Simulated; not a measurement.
C6H22Si6, a cluster cut from zinc blende SiC (hydrogen-capped). Total charge 0; singlet. Geometry PBE-D4/def2-SVP.

```xyz
34

Si   -0.919   -2.229    2.336
Si    0.388    1.977    1.289
Si    0.526   -3.303   -0.291
Si    1.799    0.930   -1.274
Si   -0.868   -0.463   -0.289
Si    0.394    3.771   -1.324
C    -0.421   -3.735    1.295
C     0.722    0.446    0.215
C    -1.852   -0.991    1.245
C    -0.529    3.277    0.258
C    -0.460   -2.025   -1.285
C     0.886    2.228   -2.312
H     0.322   -1.576    2.893
H    -1.770   -2.654    3.506
H     1.697    2.553    1.768
H    -0.414    1.606    2.512
H     1.873   -2.729    0.074
H     0.771   -4.544   -1.113
H     3.103    1.509   -0.786
H     2.129   -0.282   -2.111
H    -1.710    0.466   -1.133
H     1.642    4.530   -0.946
H    -0.462    4.684   -2.168
H     0.181   -4.436    1.913
H    -1.348   -4.281    1.008
H     1.319   -0.263    0.833
H    -2.132   -0.101    1.849
H    -2.802   -1.462    0.908
H    -0.710    4.183    0.876
H    -1.526    2.871   -0.021
H     0.101   -1.760   -2.207
H    -1.415   -2.493   -1.613
H     1.520    2.529   -3.173
H    -0.034    1.765   -2.733
```

Single mean-field runs in def2-TZVP are fitted with def2-universal-jkfit.

(1) Estimate the orbital energies around the gap (eV) with PBE-D4/def2-SVP, PBE-D4/def2-TZVP, PBE0-D4/def2-SVP, PBE0-D4/def2-TZVP, BHLYP-D4/def2-TZVP.

Results:

(1) 
| orbital | PBE-D4/def2-SVP | PBE-D4/def2-TZVP | PBE0-D4/def2-SVP | PBE0-D4/def2-TZVP | BHLYP-D4/def2-TZVP |
| --- | --- | --- | --- | --- | --- |
| HOMO−5 | -7.50 | -7.53 | -8.80 | -8.77 | -9.89 |
| HOMO−4 | -7.08 | -7.13 | -8.35 | -8.36 | -9.53 |
| HOMO−3 | -7.02 | -7.07 | -8.28 | -8.28 | -9.44 |
| HOMO−2 | -6.92 | -6.97 | -8.18 | -8.19 | -9.35 |
| HOMO−1 | -6.89 | -6.94 | -8.14 | -8.15 | -9.30 |
| HOMO | -6.72 | -6.77 | -7.95 | -7.95 | -9.08 |
| LUMO | -0.42 | -0.68 | 0.36 | 0.13 | 0.99 |
| LUMO+1 | -0.28 | -0.66 | 0.52 | 0.14 | 1.01 |
| LUMO+2 | -0.03 | -0.44 | 0.78 | 0.37 | 1.19 |
| LUMO+3 | 0.08 | -0.35 | 0.91 | 0.45 | 1.28 |
| LUMO+4 | 0.37 | 0.02 | 1.21 | 0.84 | 1.66 |
| LUMO+5 | 0.50 | 0.06 | 1.35 | 0.89 | 1.67 |

Wall time of the runs with 34 atoms in the input: PBE-D4/def2-SVP single point, 5.5 s; PBE0-D4/def2-TZVP single point, 6 s; BHLYP-D4/def2-TZVP single point, 7 s; PBE-D4/def2-TZVP single point, 7.5 s; PBE0-D4/def2-SVP single point, 7.5 s. They ran on one NVIDIA H100 GPU, with 2 threads of AMD EPYC 7R13. Launch command: `dft run in.yaml --threads 2 --pin off --events-out ev --progress --plain --max-ram 32768MiB --backend cuda --devices 0, --max-vram 18GiB`. The times give a sense of scale, and aren't a controlled comparison. The hosts and some GPUs were shared, so the times are rough. The program was a development build.
